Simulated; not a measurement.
Consider the redistribution: `C#[C][Ti]([OH])([F])[F]` + `[SeH][SnH3]` → `[OH][Ti]([F])([F])[SeH]` + `C#[C][SnH3]`.

Isolated molecules relaxed with PBE0-D4/def2-TZVP; ΔE leaves out vibrations. CCSD(T)/CBS adds triple-zeta CCSD(T) − MP2 to the extrapolated MP2 energy (def2 sets, frozen cores). Functionals use def2-TZVPP. def2 core potentials past Kr. For Se, Sn, Ti outer-core shells are correlated without core-valence functions, which leaves a few kJ/mol of doubt a bond. Scalar relativity is left out up to krypton. Each species was taken in one conformer, which may not be the lowest.

| level | ΔE (kJ/mol) | difference from CCSD(T)/CBS |
| --- | --- | --- |
| PBE-D4 | -12.4 | -0.8 |
| r2SCAN-D4 | -13.7 | -2.1 |
| PBE0-D4 | -11.0 | 0.6 |
| ωB97X-V | -11.6 | 0.0 |
| ωB97M-V | -10.8 | 0.8 |
| B2PLYP | -17.5 | -5.9 |
| PBE | -11.7 | -0.1 |
| r2SCAN | -13.6 | -2.0 |
| HF/def2-TZVPP | 1.6 | 13.2 |
| MP2/def2-TZVPP | -24.5 | -12.9 |
| CCSD/def2-TZVPP | -13.6 | -2.0 |
| CCSD(T)/def2-TZVPP | -19.3 | -7.7 |
| HF/def2-QZVPP | 1.6 | 13.2 |
| SCS-MP2/def2-QZVPP | -15.7 | -4.1 |
| HF/CBS(def2) | 1.6 | 13.2 |
| CCSD/CBS(def2) | -5.9 | 5.7 |
| CCSD(T)/CBS | -11.6 | 0 |

Largest T1 diagnostic among the species: 0.023, so the coupled-cluster value is less sure than usual.

In def2-TZVPP, CCSD(T) changes the Hartree–Fock value by −20.9 kJ/mol (the triples alone add −5.7 kJ/mol) and MP2 changes it by −26.0 kJ/mol.

CCSD(T)/CBS has its own doubt, a few kJ/mol and more with outer-core shells, so smaller differences from it don't rank the levels.

Wall times of runs on species here (6 to 8 atoms): PBE-D4/def2-TZVPP single point (4 runs), 1.1 to 4 s each; PBE0-D4/def2-TZVP vibrational analysis (3 runs), 37 s to 2.2 min each. They ran on 2 to 4 threads of AMD EPYC 7R13 or Arm Neoverse V2 (where recorded). Some hosts were shared, so the times are rough. The program was a development build.
